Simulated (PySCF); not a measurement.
Broadened absorption spectrum of C4H10BNO

C₄H₁₀BNO.
SMILES: `C=C(C)COBN`

The calculation used PySCF 2.14.0, density-fitted response routines, TDDFT B3LYP/def2-SVPD, vertical, gas phase, core orbitals frozen in the response. One conformer (not necessarily the lowest) at the PBE0-D3(BJ)/def2-SVP geometry, without solvent, vibrations or thermal averaging. Torsions of this conformer, `[CH2:1]=[C:2]([CH3:3])[CH2:4][O:5][BH:6][NH2:7]`: C1–C2–C4–O5 -131°, C2–C4–O5–B6 179°, C4–O5–B6–N7 0°, H–N7–B6–O5 180°, H–N7–B6–O5 -1°.

Each state is given a Gaussian of 0.5 eV full width at half maximum, with ε(max) = 2.175×10⁸ f / Δν̃ (Δν̃ the width in cm⁻¹). The width is an assumption, not a result. The curve ends short of the highest state used, and states not computed would add to its high-energy end.

E (eV), ε (L mol⁻¹ cm⁻¹) and a bar:
```
     5.68          2 
     5.70          3 
     5.73          5 
     5.76          8 
     5.79         13 
     5.81         17 
     5.84         26 
     5.87         38 
     5.90         55 
     5.92         69 
     5.95         97 
     5.98        133 
     6.01        179 
     6.03        216 
     6.06        282 
     6.09        362 #
     6.12        457 #
     6.14        530 #
     6.17        652 #
     6.20        790 #
     6.22        892 ##
     6.25       1059 ##
     6.28       1242 ##
     6.31       1443 ##
     6.33       1586 ###
     6.36       1817 ###
     6.39       2070 ####
     6.42       2348 ####
     6.44       2548 ####
     6.47       2878 #####
     6.50       3246 ######
     6.53       3660 ######
     6.55       3965 #######
     6.58       4471 ########
     6.61       5040 #########
     6.64       5678 ##########
     6.66       6143 ###########
     6.69       6901 ############
     6.72       7729 #############
     6.75       8621 ###############
     6.77       9246 ################
     6.80      10220 ##################
     6.83      11220 ###################
     6.86      12226 #####################
     6.88      12887 ######################
     6.91      13845 ########################
     6.94      14739 #########################
     6.97      15541 ###########################
     6.99      16013 ###########################
     7.02      16612 ############################
     7.05      17064 #############################
     7.07      17279 ##############################
     7.10      17465 ##############################
     7.13      17488 ##############################
     7.16      17352 ##############################
     7.18      17176 #############################
```

(1) Locate the maxima and give the states behind the curve.

(2) On this curve, what absorbance would a 10⁻⁴ mol/L sample give at 193 nm over a 1 cm path?

(3) Coming from long wavelengths, where does ε first pass 100 L mol⁻¹ cm⁻¹?

Results:

(1) 174 nm (7.12 eV), ε about 17000, made up of S4 (19%), S5 (43%) and S6 (23%) (ε in L mol⁻¹ cm⁻¹; maxima over ε = 5, shares over 10%). The states used: S1 6.43 eV (f 0.021); S2 6.71 eV (f 0.037); S3 6.88 eV (f 0.054); S4 7.03 eV (f 0.065); S5 7.08 eV (f 0.141); S6 7.31 eV (f 0.113); S7 7.45 eV (f 0.031); S8 7.49 eV (f 0.025); S9 7.67 eV (f 0.0004); S10 7.78 eV (f 0.0088).

(2) 193 nm is 6.424 eV, where ε is about 2400 L mol⁻¹ cm⁻¹, so A = ε c l ≈ 0.24 (Beer–Lambert, with the gas-phase spectrum and the assumed width).

(3) At about 208 nm (5.95 eV), 0.47 eV below S1.

All these states lie below the vertical ionisation energy of 9.21 eV (ΔSCF).

Run time: the TDDFT B3LYP/def2-SVPD run behind this (17 atoms in its input) took 2.7 min of wall time on one thread of Intel Xeon Platinum 8259CL, with a peak memory of 0.91 GiB. The host was shared with other jobs.
